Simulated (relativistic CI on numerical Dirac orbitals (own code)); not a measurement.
Electric-dipole lines of Cf²⁹⁺

Calculated at this level of theory: Dirac-Coulomb-Breit CI, KLI orbitals optimised for each configuration, a model potential for QED, unscaled Slater integrals (own radial code, finite nucleus).

Configuration list (outside the closed core [Kr] 4d10): 4f14 5s2 5p6 5d, 4f14 5s2 5p6 5f, 4f14 5s2 5p5 5d2, 4f14 5s2 5p6 6s, 4f14 5s2 5p6 5g, 4f14 5s 5p6 5d2, 4f14 5s2 5p5 5d 5f, 4f14 5s2 5p6 6p, 4f14 5s2 5p5 5d 5g, 4f14 5s 5p6 5d 5f, 4f14 5s2 5p6 6d, 4f14 5s2 5p5 5d 6s, 4f14 5s 5p6 5d 5g, 4f14 5s2 5p6 6f, 4f14 5s2 5p6 7s, 4f14 5s2 5p5 5d 6p, 4f14 5s2 5p6 7p, 4f14 5s2 5p6 6g, 4f13 5s2 5p6 5d2, 4f14 5p6 5d3, 4f14 5p5 5d4, 4f14 5p5 5d3 5f, 4f14 5p6 5d 5f2, 4f14 5p6 5f3, 4f14 5p5 5d2 5f2, 4f14 5p6 5f2 6s, 4f14 5p6 5f2 5g, 4f14 5p5 5d 5f3, 4f14 5s 5p6 5f2, 4f14 5s 5p5 5f3. Double excitations out of closed p, d and f shells are left out; levels of such configurations are missing from the list, as are those of other unlisted configurations, and high levels can miss mixing partners. These lack a partner that the ground configuration has and come out too high: 4f14 5s2 5p5 5d 5g, 4f14 5s2 5p5 5d 6s, 4f14 5s2 5p5 5d 6p, 4f13 5s2 5p6 5d2, 4f14 5s2 5p6 6p.

```
λ vac (Å)                           Lower                             Upper   A (s⁻¹)        gf  Branching (%)
   39.356      4f14 5s2 5p6 5d 2D_5/2 [2]  4f14 5s2 5p5 5d 6s 2F°_7/2 [141]  1.27e+12  2.37e+00          100.0
   51.899      4f14 5s2 5p6 5d 2D_3/2 [1]     4f14 5s2 5p5 5d2 2D°_3/2 [42]  1.90e+12  3.08e+00          100.0
   52.121      4f14 5s2 5p6 5d 2D_5/2 [2]     4f14 5s2 5p5 5d2 2F°_7/2 [47]  7.21e+11  2.35e+00          100.0
   52.282      4f14 5s2 5p6 5d 2D_3/2 [1]     4f14 5s2 5p5 5d2 2D°_3/2 [40]  2.73e+12  4.47e+00           99.0
   52.656      4f14 5s2 5p6 5d 2D_5/2 [2]     4f14 5s2 5p5 5d2 2P°_3/2 [46]  2.90e+12  4.82e+00           99.8
   52.837      4f14 5s2 5p6 5d 2D_3/2 [1]     4f14 5s2 5p5 5d2 2P°_1/2 [37]  3.37e+12  2.82e+00           99.9
   52.952      4f14 5s2 5p6 5d 2D_5/2 [2]     4f14 5s2 5p5 5d2 2F°_7/2 [45]  2.51e+12  8.46e+00          100.0
   53.070      4f14 5s2 5p6 5d 2D_5/2 [2]     4f14 5s2 5p5 5d2 2D°_5/2 [44]  3.33e+12  8.43e+00          100.0
   55.812      4f14 5s2 5p6 5d 2D_3/2 [1]     4f14 5s2 5p5 5d2 4G°_5/2 [35]  1.15e+12  3.23e+00           99.9
   62.509    4f14 5s2 5p5 5d2 4D°_3/2 [3]      4f14 5s 5p6 5d2 4F_3/2 [113]  1.17e+12  2.73e+00           37.5
   69.575      4f14 5s2 5p6 5d 2D_3/2 [1]      4f14 5s2 5p6 5f 2F°_5/2 [32]  1.49e+12  6.49e+00           83.0
   70.260    4f14 5s2 5p5 5d2 4F°_5/2 [5]    4f14 5s2 5p5 5d 5f 4G_7/2 [72]  1.17e+12  6.91e+00           76.1
   70.301    4f14 5s2 5p5 5d2 2G°_7/2 [6]    4f14 5s2 5p5 5d 5f 2G_9/2 [75]  6.19e+11  4.59e+00           60.4
   70.866    4f14 5s2 5p5 5d2 2G°_7/2 [6]    4f14 5s2 5p5 5d 5f 2H_9/2 [71]  8.00e+11  6.02e+00           77.3
   71.477  4f14 5s2 5p5 5d2 2H°_11/2 [13]  4f14 5s2 5p5 5d 5f 4H_13/2 [103]  7.56e+11  8.11e+00           88.6
   71.558      4f14 5s2 5p6 5d 2D_3/2 [1]     4f14 5s2 5p5 5d2 2D°_5/2 [31]  5.03e+11  2.32e+00           33.0
   71.559    4f14 5s2 5p5 5d2 4G°_9/2 [9]   4f14 5s2 5p5 5d 5f 4H_11/2 [95]  8.64e+11  7.96e+00           83.8
   71.564   4f14 5s2 5p5 5d2 2G°_7/2 [14]   4f14 5s2 5p5 5d 5f 2H_9/2 [104]  1.01e+12  7.78e+00           75.2
   71.759   4f14 5s2 5p5 5d2 2G°_9/2 [19]  4f14 5s2 5p5 5d 5f 4G_11/2 [117]  1.07e+12  9.95e+00           69.8
   71.847    4f14 5s2 5p5 5d2 4D°_3/2 [3]    4f14 5s2 5p5 5d 5f 4F_5/2 [62]  8.56e+11  3.97e+00           87.7
   71.911  4f14 5s2 5p5 5d2 2H°_11/2 [13]   4f14 5s2 5p5 5d 5f 4H_13/2 [99]  5.50e+11  5.97e+00           78.1
   72.643   4f14 5s2 5p5 5d2 2F°_7/2 [47]   4f14 5s2 5p5 5d 5f 2G_9/2 [244]  1.79e+12  1.42e+01           58.9
   73.732   4f14 5s2 5p5 5d2 2G°_9/2 [25]  4f14 5s2 5p5 5d 5f 2H_11/2 [132]  1.21e+12  1.18e+01           60.0
   74.229  4f14 5s2 5p5 5d2 4G°_11/2 [22]  4f14 5s2 5p5 5d 5f 2I_13/2 [125]  1.40e+12  1.61e+01           73.7
   76.392      4f14 5s2 5p6 5d 2D_5/2 [2]      4f14 5s2 5p6 5f 2F°_7/2 [33]  1.12e+12  7.85e+00          100.0
   78.743    4f14 5s2 5p5 5d2 4G°_9/2 [9]   4f14 5s2 5p5 5d 5f 2H_11/2 [67]  3.73e+11  4.16e+00           73.5
   79.570      4f14 5s2 5p6 5d 2D_5/2 [2]     4f14 5s2 5p5 5d2 2D°_5/2 [31]  1.02e+12  5.82e+00           67.0
   79.974      4f14 5s2 5p6 5d 2D_5/2 [2]     4f14 5s2 5p5 5d2 2P°_3/2 [30]  9.55e+11  3.66e+00           99.8
   80.341    4f14 5s2 5p6 5f 2F°_7/2 [33]      4f14 5s2 5p6 5g 2G_9/2 [147]  1.63e+12  1.58e+01           85.9
   81.479      4f14 5s2 5p6 5d 2D_3/2 [1]     4f14 5s2 5p5 5d2 2D°_3/2 [21]  8.53e+11  3.40e+00           99.7
```

Terms are leading LS components. Brackets give the number of a level in order of energy, since labels repeat. The list gives strong lines, with weight on those to low levels, without lines whose two gauges differ by over a factor of 2.5, among the lowest 400 of 7616 levels, so that lines to higher ones, which can be the strongest, are missing. Levels whose partners in the same complex of configurations lie outside the list can be far off, and so can their lines. Rates are taken at the computed energies, electric ones in the length gauge.

At this charge energies of transitions that change n are usually good to better than 1 %, and those within a shell (Δn = 0) to a few per cent.

LS names give the leading component of a level, which can be under half, so a name can repeat, a term be missing and a line seem to break the LS rules.

Cost: the run behind this needed 9.8 s (wall time) on one thread of Intel Xeon 6975P-C (Granite Rapids). The host was shared with other jobs, which can slow a run.
